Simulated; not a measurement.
Isomers of CH8GeSi2, relaxed with PBE0-D4/def2-TZVP; electronic energies, one conformer each and not always the lowest. Functionals use def2-TZVPP; CBS adds triple-zeta CCSD(T) − MP2 to the MP2 limit of def2-TZVPP and def2-QZVPP.

Outer-core shells of Ge are correlated without core-valence functions. Scalar relativity is left out up to krypton. Spin–orbit coupling is left out.

Problem. Order them by energy at frozen-core CCSD(T)/CBS, lowest first. (An estimate is asked.)
A. `[SiH3][SiH]1[CH2][GeH2]1`
B. `[CH3][GeH]1[SiH2][SiH2]1`
C. `[GeH3][CH]1[SiH2][SiH2]1`

Solution. B (0.0 kcal/mol), A (7.9 kcal/mol), C (10.8 kcal/mol).

Problem. How do MP2/CBS(def2), r2SCAN-D4, B3LYP, B2PLYP place them (kcal/mol, against `[CH3][GeH]1[SiH2][SiH2]1`)? (Estimate.)

Solution. Computed: 
| isomer | MP2/CBS(def2) | r2SCAN-D4 | B3LYP | B2PLYP |
| --- | --- | --- | --- | --- |
| `[SiH3][SiH]1[CH2][GeH2]1` | 7.4 | 8.9 | 8.3 | 7.9 |
| `[GeH3][CH]1[SiH2][SiH2]1` | 9.4 | 12.5 | 12.7 | 11.1 |

B3LYP here is the variant with VWN-RPA as its local correlation; programs differ in this.

Wall-clock times of runs on species here (12 atoms): PBE0-D4/def2-TZVPP single point (3 runs), 3.3 to 4.5 s each; CCSD(T)/def2-TZVPP single point (3 runs), 2.3 to 3.9 min each. They ran on 4 threads of various Arm Neoverse and Intel Xeon processors. The hosts were shared with other jobs. The program was a development build.
